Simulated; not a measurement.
The numbers below are computed, except where a source is named.
The fermium ion Fm2+, configuration [Xe] 4f14 5d10 5f12 6p6 7s2 (not the ground configuration).

Level of theory: scalar-relativistic Kohn-Sham, PBEsol, spin-unpolarised, spherical densities, point nucleus (a radial shooting solver on a logarithmic mesh with Libxc functionals).

Energy parts (eV):
| part | energy |
|---|---|
| total | -944786.37 |
| kinetic | 1161008.26 |
| electron-nucleus | -2435820.36 |
| Hartree | 344771.46 |
| exchange-correlation | -14745.74 |

Orbitals (lengths in bohr, moments of r in powers of bohr; <r^-3> diverges for s and p1/2):
orbital,occ.,eigenvalue (eV),<r^-3>,<1/r>,<r^2>,<r^4>
1s,2,-142977.2,-,145.0,0.0002039,1.228e-07
2s,2,-27647.89,-,34.16,0.003014,0.00001611
2p,6,-22168.14,68410,26.91,0.002845,0.00001625
3s,2,-7179.144,-,12.45,0.01937,0.0005675
3p,6,-5688.942,17160,10.45,0.02162,0.0007313
3d,10,-4572.608,1750,9.592,0.01815,0.0005721
4s,2,-1932.968,-,5.453,0.08786,0.01101
4p,6,-1448.731,4714,4.665,0.1055,0.01612
4d,10,-1023.526,445.3,4.207,0.1140,0.01979
4f,14,-593.3073,102.7,3.869,0.1078,0.02009
5s,2,-464.2218,-,2.524,0.3581,0.1788
5p,6,-309.0268,1219,2.136,0.4645,0.3065
5d,10,-163.4613,96.69,1.795,0.6261,0.5876
6s,0,-85.8759,-,1.081,1.688,4.066
6p,6,-48.7936,198.0,0.8438,2.636,10.27
5f,12,-31.0377,12.13,1.256,1.330,3.502
7s,2,-19.4253,-,0.4258,9.748,135.6
6d,0,-18.4555,8.143,0.5500,6.048,59.35
7p,0,-12.4344,28.47,0.3257,16.43,386.1

The highest occupied level is 7s at -19.425 eV. The configuration is held as typed, so some empty levels lie below it. The density falls to 0.001 e/bohr^3 at r = 4.37 bohr.

Time and hardware: the run behind this needed 0.23 s of wall time on one thread (processor not recorded).
